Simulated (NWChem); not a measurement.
Molecule: B₂H₆; SMILES of its parts B.B

```xyz
8

B      0.0000     0.8845     0.0000
B      0.0000    -0.8845     0.0000
H      0.0000     0.0000     0.9758
H      1.0409     1.4628     0.0000
H     -1.0409     1.4628     0.0000
H      0.0000     0.0000    -0.9758
H      1.0409    -1.4628     0.0000
H     -1.0409    -1.4628     0.0000
```
Atoms are numbered in this order, from 1.

Computed with NWChem. Geometry: optimised at B3LYP/6-31G* (spherical d). Level BLYP/def2-SVP: energy and gradient; each run changes one setting, and changes count from the defaults (medium grid, exact Coulomb integrals, symmetry on).

| setting | size of the energy change (μHa) | largest change of a gradient component (μHa/bohr) |
|---|---|---|
| defaults | < 10 | < 30 |
| coarse grid | 10 | 70 |
| tight SCF thresholds and tolerances | < 10 | < 30 |
| symmetry off | < 10 | other frame |
